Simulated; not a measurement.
Lv I, 116 electrons, occupied as [Rn] 5f14 6d10 7s2 7p4 (a chosen configuration; the ground configuration is not known). Method: scalar-relativistic Kohn-Sham, PBE, spin-polarised, spherical densities, point nucleus; open shells are filled with parallel spins first (spin-orbit coupling, left out, can overturn this in heavy ions); computed with a radial shooting solver on a logarithmic mesh with Libxc functionals.

X-ray form factor f0, the Fourier transform of the density (f0(0) = 116):

sin(theta)/lambda (1/angstrom),f0 (electrons)
0.05,114.303
0.1,110.035
0.15,104.670
0.2,99.132
0.25,93.768
0.3,88.685
0.4,79.496
0.5,71.652
0.6,65.015
0.8,54.496
1,46.601
1.25,39.336
1.5,34.039
2,26.291

The run behind this took 0.34 s of wall time on one thread (processor not recorded).
